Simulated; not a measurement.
One change: `C[CH2][Al]([OH])[Cl]` becomes `[OH][Al]([Cl])[O][SiH3]`.

PBE0-D4/def2-TZVP geometries, multiplicity 1. Each molecule was computed in one conformer, which needn't be the lowest.

```
                                          property  `C[CH2][Al]([OH])[Cl]`
             LUMO energy (ωB97M-V/def2-TZVPP) / eV                    1.28
             HOMO energy (ωB97M-V/def2-TZVPP) / eV                  -10.36
           HOMO–LUMO gap (ωB97M-V/def2-TZVPP) / eV                   11.63
                HOMO energy (PBE0/def2-TZVPP) / eV                   -8.13
size of the dipole moment (ωB97M-V/def2-TZVPP) / D                    0.74
                LUMO energy (PBE0/def2-TZVPP) / eV                   -0.26
```

Problem. Give the same properties after the change, and the shifts. (An estimate is asked.)

Solution. The program gave:
```tsv
property	`[OH][Al]([Cl])[O][SiH3]`	shift
LUMO energy (ωB97M-V/def2-TZVPP) / eV	0.72	-0.56
HOMO energy (ωB97M-V/def2-TZVPP) / eV	-11.19	-0.83
HOMO–LUMO gap (ωB97M-V/def2-TZVPP) / eV	11.91	0.28
HOMO energy (PBE0/def2-TZVPP) / eV	-8.90	-0.77
size of the dipole moment (ωB97M-V/def2-TZVPP) / D	1.96	1.22
LUMO energy (PBE0/def2-TZVPP) / eV	-0.90	-0.64
```

With PBE0 the HOMO falls by 0.77 eV and the LUMO falls by 0.64 eV, so the gap widens by about 0.13 eV. PBE moves the HOMO by -0.59 eV and ωB97M-V by -0.83 eV. Dipoles are sizes alone; their direction can turn.

Positive LUMOs are unbound, so they and the gaps depend on the basis.

Wall-clock times of runs on species here (9 to 11 atoms): PBE0-D4/def2-TZVPP single point (2 runs), 2.9 to 3 s each; B97M-V/def2-TZVPP single point (2 runs), 7 to 9 s each; wB97M-V/def2-TZVPP single point (2 runs), 11 s each; PBE0-D4/def2-TZVP relaxation (2 runs), 21 to 62 s each; PBE0-D4/def2-TZVP vibrational analysis (2 runs), 1.9 to 2.5 min each. They ran on 4 threads of Arm Neoverse V1 or Arm Neoverse V2. The hosts were shared, so the times are rough. The program was a development build.
